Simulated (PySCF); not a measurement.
**Finite-field polarisability of K⁺ (potassium, charge +1)**

[Ar], closed-shell 1S. Calculation: PySCF 2.14, in def2-TZVPPD (6s5p3d, 36 functions); no relativity, point nucleus. Frozen: [Ne]. Energy changes in a uniform field (μhartree):

```json
{"axis": "x", "F (au)": "0.0062", "HF": "-99.487", "MP2": "-100.555", "CCSD": "-100.850", "CCSD(T)": "-101.132"}
{"axis": "x", "F (au)": "0.0124", "HF": "-398.000", "MP2": "-402.282", "CCSD": "-403.460", "CCSD(T)": "-404.592"}
```

(1) Derive α along x at CCSD(T) from the two fields.

(2) And the mean polarisability at each level?

## Answers

(1) With ΔE = −αF²/2 − γF⁴/24, α = −(16 ΔE(F) − ΔE(2F))/(6F²) = 5.262 bohr³.

(2) HF 5.176, MP2 5.232, CCSD 5.247, CCSD(T) 5.262 bohr³.
